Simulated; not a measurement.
The numbers below are computed, except where a source is named.
Ionisation ladder of dubnium, from Db+ to Db13+. Each ion is in the ground configuration listed by NIST, and IE = E(next ion) - E(this ion). Level of theory: scalar-relativistic Kohn-Sham, LDA (Slater exchange, Perdew-Wang correlation), spin-unpolarised, spherical densities, finite nucleus; Fermi nuclear charge, rms radius 5.96 fm (estimated from 0.836 A^(1/3) + 0.57 fm) (a radial shooting solver on a logarithmic mesh with Libxc functionals).

| species | configuration | E (hartree) | IE, Delta-SCF (eV) | <r> HOMO (bohr) | IE, NIST (eV) | kind | error (eV) |
|---|---|---|---|---|---|---|---|
| Db+ | [Rn] 5f14 6d2 7s2 | -39429.3180 | 17.278 | 2.28 | 14 | theory | +3.278 |
| Db2+ | [Rn] 5f14 6d2 7s1 | -39428.6830 | 24.888 | 2.16 | 23 | theory | +1.788 |
| Db3+ | [Rn] 5f14 6d2 | -39427.7684 | 33.021 | 2.06 | 33 | theory | +0.021 |
| Db4+ | [Rn] 5f14 6d1 | -39426.5549 | 44.171 | 1.95 | 43 | theory | +1.171 |
| Db5+ | [Rn] 5f14 | -39424.9317 | 87.313 | 0.887 | 86 | theory | +1.313 |
| Db6+ | [Rn] 5f13 | -39421.7230 | 108.39 | 0.867 | 99 | theory | +9.5 |
| Db7+ | [Rn] 5f12 | -39417.7397 | 130.45 | 0.848 | 126 | theory | +4.5 |
| Db8+ | [Rn] 5f11 | -39412.9456 | 153.42 | 0.831 | 145 | theory | +8.3 |
| Db9+ | [Rn] 5f10 | -39407.3074 | 177.25 | 1.25 | 172 | theory | +5.2 |
| Db10+ | [Rn] 5f9 | -39400.7937 | 201.88 | 1.22 | 196 | theory | +5.9 |
| Db11+ | [Rn] 5f8 | -39393.3749 | 227.27 | 1.20 | 221 | theory | +6.4 |
| Db12+ | [Rn] 5f7 | -39385.0230 | 253.39 | 1.18 | 254 | theory | -0.6 |
| Db13+ | [Rn] 5f6 | -39375.7113 | 280.21 | 1.15 | 274 | theory | +6.2 |

Reference values: NIST Atomic Spectra Database (exp. = measured, semi-emp. = semi-empirical, theory = theoretical value adopted there). Errors are taken from the NIST values before rounding. The ionisation energy per charge of the ion left behind rises most, in proportion, at Db5+ ([Rn] 5f14), from 8.834 to 14.552 eV. Spin polarisation and multiplet splitting are left out, so open shells lie too high by an amount that depends on their filling. Spin-orbit splitting is averaged out at the scalar-relativistic level.

Beside tabulated values, note that spin-unpolarised runs miss the spin-polarisation part of the exchange energy of open shells, and scalar-relativistic runs lack spin-orbit coupling.

Timing: 14 timed runs behind this took 0.16 to 2.6 s of wall time each (median 0.17 s), on one thread (processor not recorded).
